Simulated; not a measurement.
A set of 12 reactions (redistribution), with CCSD(T)/CBS values in kJ/mol:

```csv
reaction,ΔE
`C=C[SiH2]S` + `[SiH3]N[SiH](Cl)Cl` → `C=C[SiH2]N[SiH](Cl)Cl` + `[SiH3]S`,-1.2
`[NH2][GaH][NH2]` + `CO[SiH2]S[SiH2]OC` → `C[O][Ga]([NH2])[NH2]` + `CO[SiH2]S[SiH3]`,46.3
`[OH][GeH]([OH])[Cl]` + `C[O][GeH2][I]` → `C[O][GeH]([OH])[Cl]` + `[OH][GeH2][I]`,-6.1
`C[CH2][Ga]([Cl])[Cl]` + `N[Si](N)([SiH3])Cl` → `[SiH3][Ga]([Cl])[Cl]` + `CC[Si](N)(N)Cl`,-38.0
`CO[Si](C)(O)Br` + `S[CH2][GeH2][Cl]` → `CO[Si](O)(Cl)Br` + `[CH3][GeH2][CH2]S`,0.8
`C[O][SnH2][S]C` + `CBCC` → `C[S][SnH2][CH3]` + `CBCOC`,62.7
`F[SiH2]C1C[SiH2]1` + `[SiH3][NH][SnH3]` → `F[SiH2]N[SiH3]` + `[SnH3][CH]1C[SiH2]1`,-47.6
`[OH][Hf]([OH])([OH])[F]` + `C#CC[TeH]` → `C#[C][Hf]([OH])([OH])[F]` + `OC[TeH]`,160.9
`[CH3][Al]([NH2])[SH]` + `F[SiH2]P` → `[CH3][Al]([NH2])[SiH2]F` + `PS`,139.1
`O=C([SiH3])[SeH]` + `[CH3][GeH]([SH])[Cl]` → `[CH3][GeH]([Cl])[SeH]` + `O=C([SiH3])S`,-12.9
`[NH2][Sn][NH2]` + `OBN([SiH3])[SiH3]` → `[NH2][Sn][N]([SiH3])[SiH3]` + `NBO`,-31.5
`C[SiH2][SnH2][CH3]` + `C=C[SiH2]S` → `C=[CH][SnH2][CH3]` + `C[SiH2][SiH2]S`,45.5
```

Isolated molecules relaxed with PBE0-D4/def2-TZVP; ΔE leaves out vibrations. CBS: MP2 limit from def2 TZ/QZ plus the TZ coupled-cluster correction, frozen cores. This one scheme is used for every species. DFT in def2-TZVPP. def2 core potentials past Kr. For Br, Ga, Ge, Hf, I, Se, Sn, Te outer-core shells are correlated without core-valence functions, which leaves a few kJ/mol of doubt a bond. Scalar relativity is left out up to krypton. One conformer a species, not always the lowest.

Question: Give the mean, mean absolute and largest difference (level minus CCSD(T)/CBS, kJ/mol) for: PBE-D4, r2SCAN-D4, PBE0-D4, ωB97X-V, ωB97M-V, PBE, r2SCAN, MP2/def2-TZVPP, SCS-MP2/def2-TZVPP, CCSD(T)/def2-TZVPP, HF/def2-QZVPP, MP2/def2-QZVPP, HF/CBS(def2), CCSD/CBS(def2). (Estimate.)

Answer: the program gave:
```tsv
level	mean	mean absolute	largest
PBE-D4	-2.1	3.7	-14.5
r2SCAN-D4	0.3	2.0	3.4
PBE0-D4	-1.2	2.6	-7.8
ωB97X-V	0.0	3.0	6.6
ωB97M-V	0.2	3.5	-8.9
PBE	-1.6	4.7	-15.7
r2SCAN	0.5	2.0	3.5
MP2/def2-TZVPP	0.2	2.7	8.4
SCS-MP2/def2-TZVPP	-0.1	1.5	-3.9
CCSD(T)/def2-TZVPP	-1.4	2.0	-5.3
HF/def2-QZVPP	2.4	5.0	13.4
MP2/def2-QZVPP	1.1	2.6	9.5
HF/CBS(def2)	2.4	5.0	13.4
CCSD/CBS(def2)	0.7	1.1	3.3
```

The largest T1 diagnostic in the set is 0.017, for `O=C([SiH3])S` (customary mark 0.02).

CCSD(T)/CBS is a level of theory with its own doubt, and the functionals carry their triple-zeta basis error, so these figures describe this set and don't rank the functionals.

Wall-clock times of runs on species here (5 to 17 atoms): PBE-D4/def2-TZVPP single point (47 runs), 0.95 to 16 s each on 2 to 4 threads, plus one NVIDIA H100 GPU for 7 of the runs; wB97X-V/def2-TZVPP single point (47 runs), 2.3 to 27 s each on 2 to 4 threads, plus one NVIDIA H100 GPU for 7 of the runs; MP2/def2-QZVPP single point (40 runs), 3.7 to 75 s each on 2 to 4 threads, plus one NVIDIA H100 GPU for 8 of the runs; PBE0-D4/def2-TZVP vibrational analysis (33 runs), 20 s to 8.5 min each on 2 to 4 threads, plus one NVIDIA H100 GPU for 3 of the runs. They ran on various AMD EPYC, Arm Neoverse and Intel Xeon processors (where recorded). Some hosts and some GPUs were shared, and the program was a development build.
